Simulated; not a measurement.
Results of a calculation; reference values are marked as such.
All-electron atom: Mt- in [Rn] 5f14 6d8 7s2.

Level of theory: scalar-relativistic Kohn-Sham, PBE, spin-polarised, spherical densities, finite nucleus; open shells are filled with parallel spins first (spin-orbit coupling, left out, can overturn this in heavy ions); Fermi nuclear charge, rms radius 6.02 fm (estimated from 0.836 A^(1/3) + 0.57 fm); hard spherical wall at 3.5 bohr (a radial shooting solver on a logarithmic mesh with Libxc functionals).

Energy parts (eV):
part                       energy
total                 -1186084.23
kinetic                1534313.53
electron-nucleus      -3132040.11
Hartree                 429302.48
exchange-correlation    -17660.14

Orbitals (lengths in bohr, moments of r in powers of bohr; <r^-3> diverges for s and p1/2; r(max) is where P^2 peaks; r(90%) holds 90 % of the orbital's charge):
| orbital | occ. | eigenvalue (eV) | <r^-3> | <r^4> | r(90%) | r(max) |
|---|---|---|---|---|---|---|
| 1s up | 1 | -178443.8 | - | 7.405e-08 | 0.0196 | 0.005670 |
| 1s down | 1 | -178443.8 | - | 7.405e-08 | 0.0196 | 0.005670 |
| 2s up | 1 | -35816.77 | - | 9.188e-06 | 0.0685 | 0.03618 |
| 2s down | 1 | -35816.71 | - | 9.188e-06 | 0.0685 | 0.03618 |
| 2p up | 3 | -27428.02 | 101800 | 0.00001057 | 0.0708 | 0.03305 |
| 2p down | 3 | -27427.96 | 101800 | 0.00001057 | 0.0708 | 0.03305 |
| 3s up | 1 | -9501.238 | - | 0.0003257 | 0.167 | 0.1043 |
| 3s down | 1 | -9501.217 | - | 0.0003257 | 0.167 | 0.1043 |
| 3p up | 3 | -7253.365 | 26480 | 0.0004640 | 0.182 | 0.1119 |
| 3p down | 3 | -7253.344 | 26480 | 0.0004640 | 0.182 | 0.1119 |
| 3d up | 5 | -5806.044 | 2420 | 0.0003716 | 0.173 | 0.09254 |
| 3d down | 5 | -5806.004 | 2420 | 0.0003716 | 0.173 | 0.09254 |
| 4s up | 1 | -2647.095 | - | 0.006119 | 0.344 | 0.2311 |
| 4s down | 1 | -2647.048 | - | 0.006119 | 0.344 | 0.2311 |
| 4p up | 3 | -1918.797 | 7587 | 0.009643 | 0.386 | 0.2564 |
| 4p down | 3 | -1918.756 | 7587 | 0.009642 | 0.386 | 0.2564 |
| 4d up | 5 | -1367.603 | 651.4 | 0.01174 | 0.408 | 0.2590 |
| 4d down | 5 | -1367.553 | 651.4 | 0.01174 | 0.408 | 0.2590 |
| 4f up | 7 | -844.0588 | 152.6 | 0.01092 | 0.402 | 0.2189 |
| 4f down | 7 | -844.0111 | 152.6 | 0.01092 | 0.402 | 0.2189 |
| 5s up | 1 | -643.2008 | - | 0.09100 | 0.673 | 0.4626 |
| 5s down | 1 | -643.0854 | - | 0.09101 | 0.673 | 0.4626 |
| 5p up | 3 | -403.1680 | 2113 | 0.1634 | 0.780 | 0.5266 |
| 5p down | 3 | -403.0692 | 2112 | 0.1634 | 0.780 | 0.5266 |
| 5d up | 5 | -205.5542 | 158.0 | 0.2894 | 0.902 | 0.5808 |
| 5d down | 5 | -205.4610 | 158.0 | 0.2889 | 0.902 | 0.5808 |
| 5f up | 7 | -24.6040 | 25.05 | 0.9167 | 1.19 | 0.6546 |
| 5f down | 7 | -24.3951 | 25.13 | 0.9016 | 1.19 | 0.6545 |
| 6s up | 1 | -87.0505 | - | 1.813 | 1.42 | 0.9330 |
| 6s down | 1 | -86.6042 | - | 1.795 | 1.42 | 0.9320 |
| 6p up | 3 | -27.0240 | 366.3 | 5.048 | 1.86 | 1.143 |
| 6p down | 3 | -26.1631 | 370.8 | 4.992 | 1.85 | 1.139 |
| 6d up | 5 | 16.3396 | 14.81 | 16.21 | 2.53 | 1.584 |
| 6d down | 3 | 17.4653 | 14.90 | 16.27 | 2.53 | 1.580 |
| 6f up | 0 | 46.9444 | 2.268 | 32.33 | 2.88 | 2.322 |
| 6f down | 0 | 47.9477 | 2.212 | 32.57 | 2.88 | 2.329 |
| 7s up | 1 | 15.7683 | - | 27.53 | 2.78 | 2.141 |
| 7s down | 1 | 16.7890 | - | 27.69 | 2.79 | 2.145 |
| 7p up | 0 | 33.6336 | 142.8 | 35.08 | 2.92 | 2.436 |
| 7p down | 0 | 34.4680 | 141.3 | 35.25 | 2.92 | 2.439 |
| 7d up | 0 | 61.3301 | 19.84 | 35.69 | 3.00 | 2.678 |
| 7d down | 0 | 62.0928 | 19.94 | 35.72 | 3.00 | 2.681 |

The highest occupied level is 6d down at 17.465 eV. The density falls to 0.001 e/bohr^3 at r = 3.33 bohr.

Cost: the calculation behind this needed 0.44 s (wall time) on one thread (processor not recorded).
